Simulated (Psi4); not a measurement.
C₃H₇O (SMILES C[C](C)O), doublet, geometry from GFN2-xTB, with bond 7-5 at 3.0 times its length.

Psi4 was given this input:
```
memory 2 GB

molecule mol {
0 2
O     0.006033    1.399451    0.105213
C    -0.010526    0.017375    0.172694
H     0.916916    1.708660    0.146016
C    -1.341028   -0.598369   -0.069271
C     1.245830   -0.727813   -0.109824
H    -1.499287   -0.833974   -1.129629
H     1.974672   -0.779950   -3.327866
H    -2.119394    0.093631    0.240890
H     2.093956   -0.279398    0.411106
H    -1.439535   -1.527007    0.491629
H     1.144644   -1.759483    0.219189
}

set {
  basis 6-31g*
  reference uhf
  stability_analysis check
  scf_type pk
}

energy('scf')
print_variables()
```

The SCF converged on an unstable UHF solution: the stability analysis gives a negative eigenvalue (-0.062), so a lower solution exists. The values asked for belong to the unstable one.

**Question.** What is the computed number of basis functions (HF/6-31G* in Psi4 1.11)?

**Answer.** 74

**Question.** What dipole moment does HF/6-31G* give?

**Answer.** 1.00 D

**Question.** Predict the <S^2> from HF/6-31G*.

**Answer.** 0.750

**Question.** Give the nuclear repulsion energy at the level HF/6-31G*.

**Answer.** 121.8525 Eh

**Question.** What is the computed total energy (HF/6-31G*)?

**Answer.** -192.3764 Eh
